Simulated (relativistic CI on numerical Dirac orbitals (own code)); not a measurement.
**Line list: Electric-dipole lines, Md XXXVIII**

Method of calculation: Dirac-Coulomb-Breit CI, orbitals from a KLI potential per configuration, model QED, unscaled Slater integrals (own radial code, finite nucleus).

CI space (outside the closed core [Kr] 4d10): 4f14 5s2 5p2, 4f14 5s 5p3, 4f14 5s2 5p 5d, 4f14 5p4, 4f14 5s2 5d2, 4f14 5s 5p2 5d, 4f14 5s2 5p 5f, 4f14 5s2 5p 5g, 4f14 5s 5p2 5f, 4f14 5p2 5d2, 4f14 5s2 5f2, 4f12 5s2 5p4, 4f14 5p3 5d, 4f13 5s2 5p3, 4f14 5s 5p 5d2, 4f14 5s2 5d 5f. Levels of other configurations are missing.

| λ vac (Å) | Lower | Upper | A (s⁻¹) | gf | Branching (%) |
| --- | --- | --- | --- | --- | --- |
| 43.986 | 4f14 5s2 5p 5d 3F°_2 [6] | 4f14 5s2 5d2 3F_2 [78] | 2.36e+12 | 3.43e+00 | 41.9 |
| 44.668 | 4f14 5s 5p3 3D°_1 [5] | 4f14 5s 5p2 5d 3F_2 [62] | 2.13e+12 | 3.18e+00 | 47.9 |
| 44.788 | 4f14 5s 5p2 5d 3D_1 [14] | 4f14 5s 5p 5d2 5F°_1 [143] | 3.89e+12 | 3.51e+00 | 86.9 |
| 44.926 | 4f14 5s 5p2 5d 3D_2 [16] | 4f14 5s 5p 5d2 3D°_2 [145] | 4.09e+12 | 6.18e+00 | 89.2 |
| 44.995 | 4f14 5s2 5p2 3P_0 [1] | 4f14 5s2 5p 5d 3D°_1 [9] | 3.56e+12 | 3.24e+00 | 99.3 |
| 45.035 | 4f14 5s2 5p2 3P_1 [2] | 4f14 5s2 5p 5d 3P°_1 [24] | 2.26e+12 | 2.06e+00 | 84.9 |
| 45.061 | 4f14 5s 5p3 3D°_3 [13] | 4f14 5s 5p2 5d 3F_4 [141] | 1.76e+12 | 4.82e+00 | 57.2 |
| 45.101 | 4f14 5s2 5p 5d 3P°_2 [10] | 4f14 5s2 5d2 3P_2 [84] | 2.13e+12 | 3.25e+00 | 64.8 |
| 45.198 | 4f14 5s 5p3 3P°_2 [4] | 4f14 5s 5p2 5d 3D_2 [53] | 2.68e+12 | 4.11e+00 | 92.9 |
| 45.262 | 4f14 5s 5p3 3P°_2 [4] | 4f14 5s 5p2 5d 3P_1 [52] | 1.94e+12 | 1.79e+00 | 78.1 |
| 45.298 | 4f14 5s2 5p2 3P_1 [2] | 4f14 5s2 5p 5d 3D°_2 [22] | 1.32e+12 | 2.04e+00 | 43.4 |
| 45.311 | 4f14 5s2 5p 5d 3F°_3 [11] | 4f14 5s2 5d2 1G_4 [83] | 2.58e+12 | 7.16e+00 | 89.6 |
| 45.361 | 4f14 5s 5p2 5d 3D_3 [20] | 4f14 5s 5p 5d2 3F°_4 [169] | 2.79e+12 | 7.74e+00 | 88.8 |
| 45.382 | 4f14 5s 5p3 3P°_2 [4] | 4f14 5s 5p2 5d 3D_3 [51] | 2.38e+12 | 5.13e+00 | 92.1 |
| 45.454 | 4f14 5s 5p3 3D°_1 [5] | 4f14 5s 5p2 5d 3D_1 [58] | 2.85e+12 | 2.64e+00 | 77.1 |
| 45.542 | 4f14 5s2 5p2 1D_2 [3] | 4f14 5s2 5p 5d 3F°_3 [25] | 2.38e+12 | 5.18e+00 | 100.0 |
| 45.568 | 4f14 5s 5p2 5d 3D_3 [20] | 4f14 5s 5p 5d2 5D°_3 [168] | 2.85e+12 | 6.21e+00 | 86.1 |
| 45.591 | 4f14 5s2 5p 5d 3P°_2 [10] | 4f14 5s2 5d2 3F_3 [82] | 1.23e+12 | 2.69e+00 | 38.2 |
| 45.632 | 4f14 5s 5p2 5d 3F_2 [21] | 4f14 5s 5p 5d2 3G°_3 [173] | 2.63e+12 | 5.74e+00 | 85.0 |
| 45.665 | 4f14 5s2 5p 5d 3F°_3 [11] | 4f14 5s2 5d2 3F_3 [82] | 1.55e+12 | 3.38e+00 | 48.0 |
| 45.828 | 4f14 5s2 5p2 1D_2 [3] | 4f14 5s2 5p 5d 3D°_2 [22] | 1.72e+12 | 2.70e+00 | 56.3 |
| 46.168 | 4f14 5s2 5p 5d 3D°_1 [9] | 4f14 5s2 5d2 3F_2 [78] | 3.21e+12 | 5.13e+00 | 57.0 |
| 53.243 | 4f14 5s2 5p 5d 3D°_2 [22] | 4f14 5s 5p2 5d 3F_3 [151] | 1.63e+12 | 4.85e+00 | 31.6 |
| 53.334 | 4f14 5s2 5p2 3P_2 [7] | 4f14 5s 5p3 1P°_1 [57] | 1.95e+12 | 2.50e+00 | 67.2 |
| 53.518 | 4f14 5s2 5p 5d 3F°_4 [26] | 4f14 5s 5p2 5d 3F_4 [167] | 1.67e+12 | 6.44e+00 | 61.6 |
| 53.586 | 4f14 5s2 5p 5d 3F°_3 [11] | 4f14 5s 5p2 5d 1F_3 [74] | 9.89e+11 | 2.98e+00 | 48.6 |
| 53.634 | 4f14 5s2 5p 5d 3F°_3 [25] | 4f14 5s 5p2 5d 3F_3 [151] | 1.99e+12 | 6.00e+00 | 38.6 |
| 53.809 | 4f14 5s2 5p 5d 3F°_2 [6] | 4f14 5s 5p2 5d 3G_3 [55] | 2.07e+12 | 6.28e+00 | 92.0 |
| 54.248 | 4f14 5s 5p2 5d 3D_2 [16] | 4f14 5p3 5d 3F°_3 [91] | 1.20e+12 | 3.69e+00 | 83.0 |
| 54.339 | 4f14 5s2 5p 5d 3D°_1 [9] | 4f14 5s 5p2 5d 3F_2 [62] | 1.84e+12 | 4.07e+00 | 41.4 |
| 54.433 | 4f14 5s2 5p2 1D_2 [3] | 4f14 5s 5p3 3S°_1 [19] | 1.31e+12 | 1.75e+00 | 66.8 |
| 54.652 | 4f14 5s2 5p2 1D_2 [3] | 4f14 5s 5p3 1D°_2 [18] | 1.60e+12 | 3.58e+00 | 97.3 |
| 55.262 | 4f14 5s2 5p 5d 3F°_3 [11] | 4f14 5s 5p2 5d 3F_4 [70] | 7.99e+11 | 3.29e+00 | 52.3 |
| 55.545 | 4f14 5s2 5p 5d 3P°_2 [10] | 4f14 5s 5p2 5d 3D_3 [68] | 1.36e+12 | 4.41e+00 | 67.8 |
| 56.055 | 4f14 5s2 5p2 3P_2 [7] | 4f14 5s 5p3 3P°_2 [49] | 1.40e+12 | 3.30e+00 | 99.7 |
| 64.539 | 4f14 5s2 5p 5d 3F°_2 [6] | 4f14 5s2 5p 5f 3G_3 [34] | 5.04e+11 | 2.20e+00 | 94.9 |
| 69.490 | 4f14 5s2 5p 5d 3F°_4 [26] | 4f14 5s2 5p 5f 3G_5 [110] | 7.75e+11 | 6.17e+00 | 100.0 |
| 72.439 | 4f14 5s2 5p 5d 3P°_2 [10] | 4f14 5s2 5p 5f 3D_3 [39] | 5.16e+11 | 2.84e+00 | 79.8 |
| 72.680 | 4f14 5s2 5p 5d 3F°_3 [11] | 4f14 5s2 5p 5f 3G_4 [38] | 4.63e+11 | 3.30e+00 | 99.6 |
| 72.829 | 4f14 5s 5p3 3D°_3 [13] | 4f14 5s 5p2 5d 3F_4 [70] | 7.00e+11 | 5.01e+00 | 45.8 |
| 73.073 | 4f14 5s2 5p2 3P_2 [7] | 4f14 5s2 5p 5d 3D°_3 [28] | 1.20e+12 | 6.70e+00 | 97.8 |
| 74.706 | 4f14 5s 5p3 1D°_2 [18] | 4f14 5s 5p2 5d 1F_3 [74] | 8.41e+11 | 4.93e+00 | 41.3 |
| 75.520 | 4f14 5s2 5p2 3P_1 [2] | 4f14 5s2 5p 5d 3P°_2 [10] | 5.17e+11 | 2.21e+00 | 87.9 |
| 75.688 | 4f14 5s 5p3 3P°_2 [4] | 4f14 5s 5p2 5d 3D_3 [20] | 4.46e+11 | 2.68e+00 | 91.5 |
| 76.795 | 4f14 5s2 5p2 1D_2 [3] | 4f14 5s2 5p 5d 3F°_3 [11] | 4.39e+11 | 2.72e+00 | 100.0 |

Terms are leading LS components. Brackets give the number of a level in order of energy, since labels repeat. The list gives strong lines, with weight on those to low levels, without lines whose two gauges differ by over a factor of 2.5, among the lowest 200 of 664 levels, so that lines to higher ones, which can be the strongest, are missing. Levels whose partners in the same complex of configurations lie outside the list can be far off, and so can their lines. Rates are taken at the computed energies, electric ones in the length gauge.

At this charge energies of transitions that change n are usually good to better than 1 %, and those within a shell (Δn = 0) to a few per cent.

(1) From the table, what is the radiative lifetime of 4f14 5s2 5d2 3F_2?

Answers

(1) The listed rates from this level add up to about 5.57e+12 s⁻¹, 99 % of its decay; with all channels τ = 1.78e-13 s.

LS names give the leading component of a level, which can be under half, so a name can repeat, a term be missing and a line seem to break the LS rules.

The calculation behind this took 1.8 s of wall time on one thread (processor not recorded).
